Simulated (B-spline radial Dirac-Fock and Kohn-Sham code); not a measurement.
## How the binding energies of Fm⁸⁰⁺ add up

System: Fm⁸⁰⁺ in the configuration [Ar] 3d2; nuclear rms radius 5.8852 fm (A = 257).

The computed values come from a B-spline atomic structure program: ΔSCF Dirac-Fock with Breit, self-energy and vacuum polarisation, finite nucleus, configuration average. Correlation energy is missing from these numbers. Energies are counted from the vacuum level.

All terms are in eV, carry their sign (relaxation lowers the binding energy) and add up to the binding energy; ⟨r⟩ is the mean radius of the orbital in the initial state.

| subshell | −ε (Koopmans) | relaxation | Gaunt | retardation | QED | binding energy | ⟨r⟩ (bohr) |
| --- | --- | --- | --- | --- | --- | --- | --- |
| K (1s) | 150152.0 | -48.59 | -715.42 | 69.70 | -346.92 | 149110.8 | 0.012 |
| L1 (2s) | 34710.9 | -12.27 | -91.00 | 7.12 | -61.86 | 34552.9 | 0.049 |
| L2 (2p1/2) | 33834.0 | -16.59 | -146.93 | 10.85 | -8.08 | 33673.2 | 0.039 |
| L3 (2p3/2) | 27902.3 | -11.52 | -86.24 | 20.96 | -9.16 | 27816.4 | 0.050 |
| M1 (3s) | 13431.6 | -1.66 | -22.66 | 2.32 | -16.09 | 13393.5 | 0.124 |
| M2 (3p1/2) | 13068.2 | -2.20 | -35.90 | 2.91 | -2.84 | 13030.2 | 0.115 |
| M3 (3p3/2) | 11502.1 | -1.47 | -21.76 | 6.04 | -3.11 | 11481.8 | 0.132 |
| M4,5 (3d) | 10903.0 | -1.96 | -12.23 | 2.40 | 0.16 | 10891.4 | 0.117 |

For the deepest level, K (1s), the Breit terms make up -0.433 % of the binding energy, QED -0.233 % and orbital relaxation -0.033 %.

Spin-orbit splittings: 2p 5856.9 eV, 3p 1548.4 eV.

Going to the tabulated ground configuration of the next ion removes an electron from M4,5 (3d), computed at 10891.4 eV. NIST lists 11080 ± 150 eV as the ionisation energy of this species (theoretical), +188.58 eV from the computed value. Where a p, d or f shell is open in either ion the computed value averages over both j values and all terms, while the table refers to the lowest levels; that difference holds spin-orbit splitting (largest in heavy or highly charged ions), term energies where several electrons share open shells, and correlation, and it can reach 10 % or more.
